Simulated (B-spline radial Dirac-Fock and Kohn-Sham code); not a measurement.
**Magnetic form factor of the 4f shell of Bk⁴⁸⁺**

System: Bk⁴⁸⁺, [Kr] 4d10 4f3.

Input file task.json (cfg lists n, l and occupation; rrms is the nuclear radius in fm):

```json
{"items": [{
  "Z": 97,
  "q": 48,
  "cfg": [[1, 0, 2], [2, 0, 2], [2, 1, 6], [3, 0, 2], [3, 1, 6], [3, 2, 10], [4, 0, 2], [4, 1, 6], [4, 2, 10], [4, 3, 3]],
  "A": 247,
  "rrms": 5.8153,
  "do": ["scatter"],
  "s": [0.0, 0.05, 0.1, 0.15, 0.2, 0.25, 0.3, 0.35, 0.4, 0.45, 0.5, 0.6, 0.7, 0.8, 0.9, 1.0, 1.1, 1.2, 1.4, 1.6, 1.8, 2.0, 2.5, 3.0, 3.5, 4.0, 5.0, 6.0],
  "pz": [0, 0.1, 0.2, 0.3, 0.4, 0.5, 0.6, 0.8, 1.0, 1.2, 1.4, 1.6, 1.8, 2.0, 2.5, 3.0, 4.0, 5.0, 7.0, 10.0, 15.0, 20.0, 30.0, 40.0, 60.0, 100.0],
  "hv_scatter": [1000, 2000, 5000, 8047.8, 10000, 50000, 500000, 1000000]
}]}
```

Launch: `python xray_run.py task.json out`

The computed values come from a radial finite-basis atomic code: Dirac-Fock orbitals of the configuration average with a finite nucleus. ⟨j_K⟩ is the integral of the 4f radial density with the spherical Bessel function j_K(4πsr), s = sin θ/λ.

Hund's rules give S = 3/2, L = 6, J = 9/2 for 4f3, so g = 0.727, and the dipole approximation is F = ⟨j0⟩ + C₂⟨j2⟩ with C₂ = (2 − g)/g = 1.750.

```tsv
s (Å⁻¹)	⟨j0⟩	⟨j2⟩	⟨j4⟩	⟨j6⟩	F (dipole)
0	1.0000	0.0000	0.0000	0.0000	1.0000
0.05	0.9984	0.0006	0.0000	0.0000	0.9995
0.1	0.9935	0.0026	0.0000	0.0000	0.9981
0.15	0.9855	0.0058	0.0000	0.0000	0.9956
0.2	0.9744	0.0102	0.0000	0.0000	0.9922
0.25	0.9603	0.0157	0.0001	0.0000	0.9879
0.3	0.9433	0.0224	0.0002	0.0000	0.9825
0.35	0.9236	0.0301	0.0004	0.0000	0.9762
0.4	0.9013	0.0386	0.0006	0.0000	0.9690
0.45	0.8767	0.0480	0.0010	0.0000	0.9607
0.5	0.8499	0.0581	0.0014	0.0000	0.9516
0.6	0.7908	0.0798	0.0028	0.0001	0.9304
0.7	0.7258	0.1027	0.0050	0.0002	0.9056
0.8	0.6569	0.1259	0.0080	0.0003	0.8773
0.9	0.5860	0.1484	0.0120	0.0006	0.8457
1	0.5150	0.1693	0.0170	0.0011	0.8112
1.1	0.4453	0.1878	0.0230	0.0017	0.7740
1.2	0.3784	0.2036	0.0299	0.0027	0.7347
1.4	0.2574	0.2251	0.0458	0.0056	0.6513
1.6	0.1575	0.2328	0.0633	0.0100	0.5650
```

Radial moments of the shell: ⟨r²⟩ = 0.08783, ⟨r⁴⟩ = 0.01215, ⟨r⁶⟩ = 0.002439 in powers of bohr.
